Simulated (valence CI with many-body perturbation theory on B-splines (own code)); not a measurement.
## Isoelectronic trend, 104 electrons, Rf to Ts13+

Method: valence CI with perturbative core correlation (CI+MBPT): four valence electrons over a frozen Dirac-Fock core [Rn] 5f14, radial functions for each j: 9 s, 9 p, 10 d, 8 f, 5 g, 3 h, 1 i, with the one-electron correlation potential Σ1, the two-electron term Σ2, the three-electron term Σ3, Breit, model QED; selected CI, second order for the rest, scaled by the run's own slope (own B-spline code, finite nucleus). Basis and details of the method differ along the sequence, and some ions are missing.

Excitation energies in eV above the lowest level of each ion. Labels name the leading LS component, so a column can jump where levels mix; a blank means that no level of the computed list carries the label, and where several do, the lowest of them is shown. The ionisation energies from NIST are mostly theoretical or semi-empirical. By estimate, terms of the open shell hold to 2 to 4 % up to charges of about 25 and to about 1 % beyond; near the neutral end and where shells cross, configurations can be misplaced by 0.1 to 0.6 eV.

| Ion | Lowest level | IE (eV) | IE, NIST (eV) | 6d4 3P_0 | 6d4 5D_1 | 6d4 5D_2 | 6d4 3F_4 | 6d4 5D_0 | 6d4 5D_3 | 6d4 3F_2 |
| --- | --- | --- | --- | --- | --- | --- | --- | --- | --- | --- |
| Rf | 6d2.7s2 3F_2 | 6.2 | 6.02 ± 0.04 |  |  |  |  |  |  |  |
| Bh3+ | 6d4 3P_0 | 37.555 | 37.3 ± 0.5 | 0 | 1.325 | 2.017 | 2.366 | 2.864 | 2.373 | 3.051 |
| Ds6+ | 6d4 3P_0 | 83.784 |  | 0 | 2.470 | 3.672 | 3.907 | 5.970 | 4.168 | 8.743 |
| Fl10+ | 6d4 3P_0 | 161.13 |  | 0 | 4.745 | 6.459 | 6.489 | 10.77 | 11.34 | 14.61 |
| Ts13+ | 6d4 3P_0 | 229.55 |  | 0 | 6.886 | 8.920 | 8.824 | 15.18 | 15.81 | 17.73 |

Q: Does the computed ground configuration or its J change in this range?

A: Yes, from 6d2.7s2 3F_2 in Rf to 6d4 3P_0 in Bh3+.

Shares of the ionisation energy in eV, for some of the ions:

| Ion | Σ1 | Σ2 | Σ3 | Breit | QED |
| --- | --- | --- | --- | --- | --- |
| Rf | 0.366 | -0.0832 | -0.0131 | 0.00773 | 0.0182 |
| Ds6+ | 1.72 | 0.882 | -0.0184 | -0.0369 | 0.0198 |
| Ts13+ | 2.18 | 1.16 | -0.0211 | -0.141 | 0.0388 |

Time and hardware: 5 timed runs behind this took 4.7 to 12 min of wall time each (median 5.8 min), on one thread of Arm Neoverse V2 or Intel Xeon at 2.3 GHz. The hosts were shared, so the times are rough.
